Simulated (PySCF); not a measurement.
PySCF job for Al(H)2(Me)(AsH3) (CH8AlAs), SMILES [AsH3].[CH3][AlH2] (of its parts, which are bonded in the computed structure), neutral, multiplicity 1, PBE-D3(BJ)/def2-SVP. Geometry: PBE-D3(BJ)/def2-SVP. The structure was generated by enumeration; whether it is a known compound was not checked.

```python
import numpy as np
from pyscf import gto, scf, dft, df
from pyscf.hessian import thermo

mol = gto.M(
    atom='''
    Al    0.78420006    1.38469964    0.00000000
    H     1.60605617    1.21727638    1.37956416
    H     1.60605617    1.21727639   -1.37956417
    C    -0.92794480    2.38620747    0.00000000
    H    -0.71341678    3.47772273    0.00000000
    H    -1.54823720    2.18635186   -0.89877598
    H    -1.54823720    2.18635186    0.89877597
    As   -0.09261568   -1.12153787   -0.00000000
    H    -0.95212676   -1.67009999    1.13737076
    H    -0.95212675   -1.67009999   -1.13737075
    H     0.93141765   -2.25236961   -0.00000000
    ''',
    basis='def2-SVP',
    charge=0,
    spin=0,
    max_memory=1600,
    verbose=3,
)
mf = dft.RKS(mol, xc='pbe').density_fit(auxbasis='def2-universal-jkfit')
mf.disp = 'd3bj'
mf.grids.level = 3
mf.conv_tol = 1e-11
mf.max_cycle = 100
mf.kernel()

# [left out here: the lines that compute and print the analytic Hessian (its translational invariance restored by hand, since the grid's response is missing), thermochemistry and intensities]
```

It prints:

```
converged SCF energy = -2520.27031008187

WARN: DFTD3 does not support analytical Hessian, using finite difference


WARN: Mole.unit (angstrom) is changed to Bohr

Mode                                 0                   1                   2
Irrep
Freq [cm^-1]                       76.8926             87.2312            102.9565
Reduced mass [au]                   2.5363              1.0802              1.0229
Force const [Dyne/A]                0.0088              0.0048              0.0064
Char temp [K]                     110.6314            125.5063            148.1315
Normal mode                   x     y     z       x     y     z       x     y     z
       0  Al                -0.07  0.00  0.00   -0.00  0.00  0.04    0.00 -0.00  0.02
       1   H                -0.07 -0.07 -0.00   -0.03  0.03  0.05    0.06  0.08 -0.01
       2   H                -0.07 -0.07  0.00    0.03 -0.03  0.05   -0.06 -0.08 -0.01
       3   C                 0.04  0.18  0.00    0.00  0.00 -0.06   -0.00 -0.00  0.00
       4   H                 0.18  0.16 -0.00    0.00  0.00 -0.13   -0.00 -0.00 -0.57
       5   H                 0.02  0.26 -0.00    0.03 -0.06 -0.06   -0.23 -0.41  0.25
       6   H                 0.02  0.26  0.00   -0.03  0.06 -0.06    0.23  0.41  0.25
       7  As                 0.01 -0.03 -0.00   -0.00 -0.00 -0.00   -0.00  0.00 -0.00
       8   H                 0.10 -0.18  0.00    0.42 -0.20  0.22   -0.10 -0.10 -0.13
       9   H                 0.10 -0.18 -0.00   -0.42  0.20  0.22    0.10  0.10 -0.13
      10   H                 0.20  0.14  0.00    0.00  0.00 -0.58   -0.00 -0.00 -0.01
Mode                                 3                   4                   5
Irrep
Freq [cm^-1]                      173.0885            186.7879            265.5114
Reduced mass [au]                   1.0306              6.7214              1.2136
Force const [Dyne/A]                0.0182              0.1382              0.0504
Char temp [K]                     249.0358            268.7462            382.0117
Normal mode                   x     y     z       x     y     z       x     y     z
       0  Al                -0.00 -0.00  0.00   -0.06 -0.14 -0.00   -0.05 -0.03 -0.00
       1   H                -0.20 -0.31  0.10   -0.05 -0.17 -0.00   -0.04  0.09  0.01
       2   H                 0.20  0.31  0.10   -0.05 -0.17  0.00   -0.04  0.09 -0.01
       3   C                -0.00 -0.00  0.01    0.01 -0.03 -0.00   -0.01  0.04 -0.00
       4   H                -0.00 -0.00 -0.16    0.08 -0.04  0.00    0.18  0.01  0.00
       5   H                -0.07 -0.12  0.08   -0.00  0.01  0.00   -0.04  0.16 -0.00
       6   H                 0.07  0.12  0.08   -0.00  0.01 -0.00   -0.04  0.16  0.00
       7  As                 0.00  0.00 -0.02    0.01  0.06  0.00    0.03 -0.01  0.00
       8   H                 0.17  0.40  0.30    0.07 -0.01  0.01   -0.22  0.36 -0.01
       9   H                -0.17 -0.40  0.30    0.07 -0.01 -0.01   -0.22  0.36  0.01
      10   H                 0.00  0.00  0.24    0.13  0.17 -0.00   -0.43 -0.42 -0.00
Mode                                 6                   7                   8
Irrep
Freq [cm^-1]                      382.1788            458.8012            529.0418
Reduced mass [au]                   1.0756              1.0692              1.1404
Force const [Dyne/A]                0.0926              0.1326              0.1881
Char temp [K]                     549.8703            660.1128            761.1733
Normal mode                   x     y     z       x     y     z       x     y     z
       0  Al                 0.00  0.00 -0.05    0.00  0.00  0.03    0.01  0.00 -0.00
       1   H                -0.47  0.14  0.26    0.11  0.57  0.03   -0.05 -0.48 -0.02
       2   H                 0.47 -0.14  0.26   -0.11 -0.57  0.03   -0.05 -0.48  0.02
       3   C                -0.00 -0.00 -0.00   -0.00 -0.00 -0.01   -0.03  0.09  0.00
       4   H                -0.00 -0.00  0.14    0.00 -0.00  0.06   -0.49  0.18 -0.00
       5   H                -0.29  0.14  0.17   -0.07  0.04  0.04    0.04 -0.20  0.02
       6   H                 0.29 -0.14  0.17    0.07 -0.04  0.04    0.04 -0.20 -0.02
       7  As                -0.00  0.00  0.01   -0.00  0.00 -0.02    0.01 -0.00 -0.00
       8   H                -0.02 -0.10 -0.06    0.10  0.23  0.18   -0.08  0.07 -0.02
       9   H                 0.02  0.10 -0.06   -0.10 -0.23  0.18   -0.08  0.07  0.02
      10   H                 0.00  0.00 -0.10   -0.00 -0.00  0.19   -0.12 -0.11  0.00
Mode                                 9                  10                  11
Irrep
Freq [cm^-1]                      604.1701            684.9339            720.7084
Reduced mass [au]                   3.2621              1.2588              1.3034
Force const [Dyne/A]                0.7016              0.3479              0.3989
Char temp [K]                     869.2662            985.4673           1036.9389
[...]
       8   H                -0.03  0.00 -0.02    0.00 -0.50 -0.23   -0.29  0.40 -0.03
       9   H                -0.03  0.00  0.02    0.00 -0.50  0.23    0.29 -0.40 -0.03
      10   H                -0.00  0.00  0.00   -0.41 -0.39 -0.00    0.00  0.00 -0.71
Mode                                15                  16                  17
Irrep
Freq [cm^-1]                      977.9464           1161.5459           1380.5373
Reduced mass [au]                   1.0156              1.2318              1.0539
Force const [Dyne/A]                0.5723              0.9792              1.1835
Char temp [K]                    1407.0471           1671.2059           1986.2858
Normal mode                   x     y     z       x     y     z       x     y     z
       0  Al                -0.01  0.00  0.00   -0.01  0.00 -0.00    0.00  0.00  0.00
       1   H                 0.02 -0.03 -0.02    0.00 -0.00 -0.02   -0.01 -0.01  0.00
       2   H                 0.02 -0.03  0.02    0.00 -0.00  0.02   -0.01 -0.01 -0.00
       3   C                 0.00  0.00 -0.00    0.11 -0.07  0.00    0.04  0.05  0.00
       4   H                -0.01  0.00  0.00   -0.51  0.07 -0.00    0.35 -0.03 -0.00
       5   H                 0.01 -0.01  0.00   -0.33  0.35  0.19   -0.40 -0.33  0.38
       6   H                 0.01 -0.01 -0.00   -0.33  0.35 -0.19   -0.40 -0.33 -0.38
       7  As                -0.01  0.00  0.00    0.00  0.00  0.00   -0.00 -0.00  0.00
       8   H                 0.51  0.03  0.40    0.00 -0.00 -0.00   -0.00  0.00  0.00
       9   H                 0.51  0.03 -0.40    0.00 -0.00  0.00   -0.00  0.00 -0.00
      10   H                -0.28 -0.26 -0.00   -0.01 -0.01  0.00    0.01  0.00 -0.00
Mode                                18                  19                  20
Irrep
Freq [cm^-1]                     1381.6879           1812.4723           1817.9180
Reduced mass [au]                   1.0508              1.0572              1.0260
Force const [Dyne/A]                1.1819              2.0461              1.9977
Char temp [K]                    1987.9413           2607.7441           2615.5793
Normal mode                   x     y     z       x     y     z       x     y     z
       0  Al                 0.00  0.00 -0.00   -0.00  0.00 -0.04    0.03 -0.01 -0.00
       1   H                -0.01  0.00  0.01    0.36 -0.07  0.58   -0.35  0.07 -0.60
       2   H                 0.01 -0.00  0.01   -0.36  0.07  0.58   -0.35  0.07  0.60
       3   C                 0.00  0.00 -0.06    0.00 -0.00 -0.00   -0.00  0.00 -0.00
       4   H                 0.00 -0.00  0.71   -0.00 -0.00 -0.00    0.00  0.00 -0.00
       5   H                 0.01 -0.47  0.05   -0.01  0.00 -0.00    0.01 -0.01 -0.01
       6   H                -0.01  0.47  0.05    0.01 -0.00 -0.00    0.01 -0.01  0.01
       7  As                -0.00 -0.00 -0.00    0.00 -0.00  0.00   -0.00  0.00  0.00
       8   H                 0.00 -0.00 -0.00    0.01  0.00 -0.01    0.00  0.01  0.00
       9   H                -0.00  0.00 -0.00   -0.01 -0.00 -0.01    0.00  0.01 -0.00
      10   H                 0.00  0.00  0.01   -0.00  0.00  0.00    0.01 -0.00  0.00
Mode                                21                  22                  23
Irrep
Freq [cm^-1]                     2181.6090           2205.0166           2213.4270
Reduced mass [au]                   1.0173              1.0222              1.0221
Force const [Dyne/A]                2.8526              2.9283              2.9505
Char temp [K]                    3138.8497           3172.5279           3184.6287
Normal mode                   x     y     z       x     y     z       x     y     z
       0  Al                -0.00 -0.00 -0.00   -0.00  0.00  0.00    0.00 -0.00  0.00
       1   H                 0.00  0.01  0.00   -0.00  0.01 -0.01   -0.01  0.00 -0.01
       2   H                 0.00  0.01 -0.00    0.00 -0.01 -0.01   -0.01  0.00  0.01
       3   C                 0.00  0.00  0.00    0.00 -0.00 -0.00   -0.00 -0.00  0.00
       4   H                -0.00  0.00  0.00    0.00  0.00 -0.00    0.00 -0.00 -0.00
       5   H                 0.00  0.00  0.00   -0.00  0.00  0.00   -0.00  0.00 -0.00
       6   H                 0.00  0.00 -0.00    0.00 -0.00  0.00   -0.00  0.00  0.00
       7  As                 0.01  0.01 -0.00   -0.00  0.00  0.01    0.01 -0.01  0.00
       8   H                -0.35 -0.21  0.48    0.40  0.25 -0.52   -0.16 -0.11  0.23
       9   H                -0.35 -0.21 -0.48   -0.40 -0.25 -0.52   -0.16 -0.11 -0.23
      10   H                 0.31 -0.30 -0.00    0.00 -0.00  0.01   -0.60  0.66  0.00
Mode                                24                  25                  26
Irrep
Freq [cm^-1]                     2957.1692           3044.7320           3062.0008
Reduced mass [au]                   1.0364              1.0981              1.1018
Force const [Dyne/A]                5.3399              5.9980              6.0862
Char temp [K]                    4254.7080           4380.6915           4405.5374
Normal mode                   x     y     z       x     y     z       x     y     z
       0  Al                 0.00 -0.00 -0.00   -0.00 -0.00  0.00   -0.00  0.00  0.00
       1   H                -0.00  0.00 -0.00    0.00  0.00  0.00   -0.00  0.00 -0.00
       2   H                -0.00  0.00  0.00    0.00  0.00 -0.00    0.00 -0.00 -0.00
       3   C                -0.04  0.03  0.00   -0.05 -0.07  0.00    0.00  0.00  0.09
       4   H                -0.14 -0.62  0.00    0.13  0.71  0.00   -0.00 -0.00  0.02
       5   H                 0.28  0.11  0.43    0.24  0.07  0.36   -0.38 -0.13 -0.54
       6   H                 0.28  0.11 -0.43    0.24  0.07 -0.36    0.38  0.13 -0.54
       7  As                -0.00 -0.00  0.00   -0.00  0.00  0.00   -0.00  0.00  0.00
       8   H                 0.00  0.00 -0.00    0.00  0.00 -0.00    0.00  0.00 -0.00
       9   H                 0.00  0.00  0.00    0.00  0.00  0.00   -0.00 -0.00 -0.00
      10   H                 0.00  0.00 -0.00   -0.00  0.00 -0.00    0.00 -0.00 -0.00
temperature 298.1500 [K]
pressure 101325.00 [Pa]
Rotational constants [GHz] 10.38031 1.96845 1.74703
Symmetry number 1
Zero-point energy (ZPE) 0.07079 [Eh]   185863.646 [J/mol]
                           tot       elec      trans        rot        vib
Entropy [J/mol/K]       369.997      0.000    168.658    111.300     90.039
Cv [J/mol/K]            111.312      0.000     12.472     12.472     86.368
Cp [J/mol/K]            119.626      0.000     20.786     12.472     86.368
Internal energy [J/mol]                      3718.434   3718.434 199936.737
Internal energy [Eh]   -2520.19133  -2520.27031
Enthalpy [J/mol]                             6197.391   3718.434 199936.737
Enthalpy [Eh]          -2520.19038
Gibbs free energy [J/mol]                  -44087.946 -29465.595 173091.595
Gibbs free energy [Eh] -2520.23240
mode   freq/cm-1   IR/(km/mol)
   1       76.89         0.248
   2       87.23         0.073
   3      102.96         0.008
   4      173.09         0.186
   5      186.79         1.451
   6      265.51        10.081
   7      382.18        17.675
   8      458.80         0.020
   9      529.04        74.871
  10      604.17        62.226
  11      684.93       425.412
  12      720.71        69.732
  13      742.45       180.782
  14      886.57        36.086
  15      976.60         6.825
  16      977.95        11.886
  17     1161.55        11.992
  18     1380.54         0.202
  19     1381.69         1.782
  20     1812.47       237.106
  21     1817.92       121.469
  22     2181.61        91.155
  23     2205.02        50.549
  24     2213.43        46.746
  25     2957.17         7.626
  26     3044.73         7.029
  27     3062.00         9.551
max |gradient| / (hartree/bohr): 0.0001030062689429585
APT charges: [ 1.0743e+00 -3.9340e-01 -3.9340e-01 -4.0820e-01 -2.0000e-04  3.2000e-03
  3.2000e-03  5.1430e-01 -1.3630e-01 -1.3630e-01 -1.2720e-01]
```

The run converged.

Cost: roughly 90 core-seconds.
